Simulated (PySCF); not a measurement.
PySCF was given this input:
```python
from pyscf import gto, scf, mcscf
import numpy

mol = gto.M(
    atom='''
B    -0.41023701    1.19426568   -0.10149957
N    -1.44459848    0.37702435    0.10344525
B    -0.97117484   -1.01227288    0.22191269
N     0.41833618   -1.21784367    0.10350344
B     1.39705654   -0.22753701   -0.11654235
N     0.91679554    1.15949459   -0.23403262
H    -2.43314130    0.56327865    0.18286967
H    -1.74987668   -1.85479490    0.40356121
H     0.74637276   -2.17281071    0.18466524
H     2.99196297   -0.51733819   -0.24597306
H     1.58841365    1.89585892   -0.39186958
''',
    basis='6-31g',
    charge=1,
    verbose=4,
)

mf = scf.RHF(mol)
mf.kernel()
mc = mcscf.CASCI(mf, 5, 4)
mc.fix_spin_(ss=0.0)
mc.kernel()
occ = numpy.linalg.eigvalsh(mc.fcisolver.make_rdm1(mc.ci, mc.ncas, mc.nelecas))[::-1]
ss = mc.fcisolver.spin_square(mc.ci, mc.ncas, mc.nelecas)[0]
print('natural occupations', occ.round(4), ' <S^2>', round(ss, 4))
```

**Question.** Give the SCF-reference HOMO energy at the level CASCI(4,5)/6-31G (PySCF).

**Answer.** -16.40 eV

**Question.** Predict the nuclear repulsion energy from CASCI(4,5)/6-31G.

**Answer.** 190.5384 Eh

**Question.** What SCF-reference Mulliken (on the basis functions themselves) charges in atom order does CASCI(4,5)/6-31G give?

**Answer.** B1 1.07, N2 -1.02, B3 0.79, N4 -1.08, B5 0.77, N6 -1.03, H7 0.47, H8 0.06, H9 0.44, H10 0.06, H11 0.47

**Question.** Estimate the total energy that CASCI(4,5)/6-31G returns for this input.

**Answer.** -240.1346 Eh

**Question.** What SCF-reference HOMO-LUMO gap does CASCI(4,5)/6-31G give?

**Answer.** 12.26 eV

**Question.** Predict the natural occupations of the active orbitals from CASCI(4,5)/6-31G.

**Answer.** 2.00, 2.00, 0.00, 0.00, 0.00
